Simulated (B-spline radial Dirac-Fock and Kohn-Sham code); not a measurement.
**Diagram lines of At²⁰⁺**

System: At²⁰⁺, 1s2 2s2 2p6 3s2 3p6 3d10 4s2 4p6 4d10 4f14 5s2 5p3.

Input of the calculation (task.json; shells as n, l, electrons):

```json
{"items": [{
  "Z": 85,
  "q": 20,
  "cfg": [[1, 0, 2], [2, 0, 2], [2, 1, 6], [3, 0, 2], [3, 1, 6], [3, 2, 10], [4, 0, 2], [4, 1, 6], [4, 2, 10], [4, 3, 14], [5, 0, 2], [5, 1, 3]],
  "A": 210,
  "rrms": 5.5391,
  "do": ["binding"]
}]}
```

Command: `python xray_run.py task.json out`

Method: Dirac-Fock (average of configuration) total-energy differences with a finite nucleus, the Breit interaction including its frequency dependence, and self-energy and vacuum-polarisation corrections. Computed with a radial B-spline solver. A line energy is the difference of two single-hole energies; the list is a selection of electric-dipole transitions between resolved j subshells. Correlation energy is missing from these numbers.

| line | energy (eV) | wavelength (Å) |
| --- | --- | --- |
| Kβ2' | 94993.7 | 0.13052 |
| Kβ1 | 92321.2 | 0.13430 |
| Kβ3 | 91735.2 | 0.13515 |
| Kα1 | 81518.0 | 0.15209 |
| Kα2 | 78947.2 | 0.15705 |
| Lγ3 | 16756.4 | 0.73992 |
| Lγ1 | 16274.0 | 0.76186 |
| Lγ5 | 15756.8 | 0.78686 |
| Lβ3 | 14083.9 | 0.88032 |
| Lβ7 | 14083.6 | 0.88035 |
| Lβ1 | 13884.6 | 0.89296 |
| Lβ2 | 13731.2 | 0.90294 |
| Lβ15 | 13703.2 | 0.90478 |
| Lβ4 | 13497.9 | 0.91854 |
| Lβ6 | 13186.0 | 0.94027 |
| Lη | 12469.6 | 0.99429 |
| Lα1 | 11435.4 | 1.0842 |
| Lα2 | 11313.9 | 1.0959 |
| Lℓ | 9898.8 | 1.2525 |
| Mγ | 2928.0 | 4.2344 |
